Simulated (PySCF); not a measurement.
Excitation energy of Np by level of theory

Np [Rn] 5f4 6d1 7s2 (high-spin determinant) → Np [Rn] 5f5 6d1 7s1 (high-spin determinant), as a difference of total energies. Computed with PySCF 2.14 in cc-pVDZ-X2C (9s8p6d4f1g, 100 functions), with the spin-free X2C one-electron Hamiltonian (Gaussian nucleus). Correlated levels: valence: [Xe] 4f14 5d10 frozen; valence and next inner shell: [Kr] 4d10 4f14 frozen. The calculations carry no spin-orbit coupling.

```csv
method,excitation energy (eV)
UHF,2.050
LDA,0.411
PBE,0.403
PBE0,0.783
r2SCAN,0.583
MP2 (valence),1.520
SCS-MP2 (valence),2.182
MP2 (valence and next inner shell),1.442
SCS-MP2 (valence and next inner shell),2.096
```

Q: How much does correlation contribute at MP2 (valence and next inner shell)?

A: 1.442 − (2.050) = -0.608 eV, measured against UHF.

A first-order spin-orbit estimate (lowest level to lowest level, LS coupling) adds 0.278 eV.

One determinant can mix LS terms or lose the atom's symmetry, so its energy needn't be that of a pure term.
